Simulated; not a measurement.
**Relaxing a trial structure of CHBF2Sn**

The starting geometry of this gas-phase singlet was optimised with GFN2-xTB; its bonds are those of `FB=[CH][Sn][F]`.

```xyz
6

C     0.8518   -1.6939   -0.2878
B    -0.5311   -1.7323   -0.2728
F    -1.7991   -1.7534   -0.4714
F     0.3199   -1.4857   -3.5044
Sn    1.9324   -1.5342   -2.2191
H     1.5396   -1.7320    0.5434
```

**Question.** Where would you expect an optimisation with BLYP-D3(BJ)/def2-SVP to take it?

**Answer.** It rearranges, giving a structure given below by its coordinates. Contacts that open: F4–Sn5 (2.06 → 2.81 Å). Contacts that close: B2–F4 (3.35 → 1.39 Å).

The energy falls by 1.23 eV over 17 steps:

```tsv
step	E − E(last) (eV)
1	1.226
3	1.096
5	1.079
6	1.077
8	1.062
10	0.357
12	0.039
13	0.005
15	0.000
17	0.000
```

Final geometry (Å):

```xyz
6

C     1.0419   -1.6738   -0.5155
B    -0.3422   -1.6634   -1.1376
F    -1.5323   -1.7254   -0.5242
F    -0.4247   -1.5799   -2.5209
Sn    2.3557   -1.5520   -2.0835
H     1.2151   -1.7370    0.5698
```

No frequencies were run, so the end isn't proven a minimum. Atoms past krypton carry core potentials, without spin–orbit terms. Run with an electronic-structure code, 41 s on 1 thread of Arm Neoverse V1, with other jobs on the host.
